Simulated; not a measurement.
Results of a calculation; reference values are marked as such.
All-electron atom: Mt in [Rn] 5f14 6d7 7s2 (a chosen configuration; the ground configuration is not known). Level of theory: scalar-relativistic Kohn-Sham, r2SCAN, spin-unpolarised, spherical densities, finite nucleus; meta-GGA in the generalised Kohn-Sham scheme; Fermi nuclear charge, rms radius 6.02 fm (estimated from 0.836 A^(1/3) + 0.57 fm) (a radial shooting solver on a logarithmic mesh with Libxc functionals).

Local quantities along the radius. ELF = 1/(1 + alpha^2) is the electron localisation function; alpha = (tau - tau_W)/tau_unif compares the Pauli kinetic energy density with that of the uniform gas; r v_xc is r times the local exchange-correlation potential (hartree bohr, multiplicative part alone); -r V(r) is the screened charge that the Kohn-Sham potential presents (atomic units); s = |grad rho|/(2 (3 pi^2)^(1/3) rho^(4/3)) is the reduced gradient. tau is taken from the large components.

r (bohr)	ELF	alpha	r v_xc	-r V(r)	s
0.000862	1.000	0.01635	-0.2152	108.3	1.022
0.001012	1.000	0.01848	-0.2336	108.2	0.9555
0.001178	1.000	0.02099	-0.2531	108.0	0.9006
0.001382	0.999	0.02429	-0.2756	107.9	0.8516
0.001609	0.999	0.02828	-0.2991	107.7	0.8129
0.001888	0.999	0.03374	-0.3258	107.4	0.7803
0.002198	0.998	0.04059	-0.3530	107.2	0.7566
0.002579	0.997	0.05035	-0.3836	106.8	0.7392
0.003003	0.996	0.06318	-0.4144	106.5	0.7298
0.003524	0.993	0.08238	-0.4485	106.0	0.7273
0.004102	0.988	0.1090	-0.4826	105.6	0.7317
0.004814	0.978	0.1509	-0.5207	105.0	0.7429
0.005604	0.957	0.2120	-0.5590	104.4	0.7583
0.006577	0.911	0.3122	-0.5984	103.7	0.7762
0.007656	0.826	0.4595	-0.6203	102.9	0.7882
0.008985	0.678	0.6895	-0.5971	101.9	0.7827
0.01046	0.512	0.9762	-0.5460	100.8	0.7432
0.01227	0.381	1.276	-0.5533	99.55	0.6506
0.0144	0.334	1.413	-0.6359	98.22	0.5146
0.01677	0.372	1.299	-0.6870	96.75	0.3872
0.01968	0.488	1.025	-0.7721	95.03	0.3034
0.02291	0.622	0.7797	-0.8931	93.25	0.2852
0.02688	0.722	0.6198	-0.9847	91.11	0.3154
0.0313	0.754	0.5711	-1.043	88.84	0.3707
0.03673	0.712	0.6365	-1.077	86.20	0.4366
0.04276	0.587	0.8386	-1.059	83.43	0.4782
0.05018	0.418	1.180	-1.015	80.23	0.4502
0.05841	0.347	1.372	-0.9663	76.91	0.3346
0.06855	0.425	1.162	-1.165	73.38	0.2143
0.0798	0.585	0.8429	-1.381	69.79	0.1985
0.09365	0.690	0.6698	-1.519	65.70	0.2682
0.109	0.667	0.7063	-1.530	61.55	0.3639
0.1279	0.499	1.002	-1.403	56.92	0.4246
0.1489	0.343	1.384	-1.257	52.38	0.3457
0.1748	0.396	1.236	-1.467	47.80	0.1855
0.2035	0.591	0.8317	-1.748	43.46	0.1709
0.2388	0.704	0.6487	-1.894	38.84	0.2796
0.278	0.658	0.7209	-1.778	34.47	0.4239
0.3262	0.441	1.127	-1.498	30.01	0.5275
0.3828	0.286	1.578	-1.386	25.88	0.3985
0.4457	0.421	1.173	-1.571	22.34	0.2131
0.523	0.622	0.7798	-1.806	18.81	0.2358
0.6088	0.640	0.7495	-1.825	15.57	0.3415
0.7145	0.552	0.9003	-1.688	12.48	0.4398
0.8318	0.467	1.069	-1.578	10.01	0.4847
0.9761	0.453	1.099	-1.517	7.875	0.4949
1.136	0.492	1.016	-1.473	6.214	0.5197
1.333	0.510	0.9793	-1.403	4.776	0.5792
1.552	0.480	1.040	-1.310	3.666	0.6449
1.822	0.437	1.135	-1.220	2.760	0.7051
2.121	0.422	1.171	-1.155	2.125	0.7717
2.489	0.425	1.164	-1.084	1.633	0.8976
2.897	0.410	1.201	-0.9883	1.279	1.113
3.4	0.343	1.383	-0.8239	0.9550	1.496
3.958	0.232	1.820	-0.5970	0.6506	2.099
4.645	0.108	2.867	-0.3599	0.3776	3.179
5.407	0.035	5.223	-0.3040	0.3091	5.004
6.346	0.007	11.87	-0.2206	0.2217	8.654
7.387	0.001	31.37	-0.1376	0.1378	15.69
8.669	0.000	108.4	-0.06937	0.06940	32.07

On this mesh the ELF has minima near r = 0.014, 0.058, 0.15, 0.38, 0.98 bohr, which separate the shells, and maxima near 0.031 (0.75), 0.094 (0.69), 0.24 (0.70), 0.61 (0.64), 1.3 (0.51), 2.5 (0.42).

Run time: the run behind this took 0.22 s of wall time on one thread (processor not recorded).
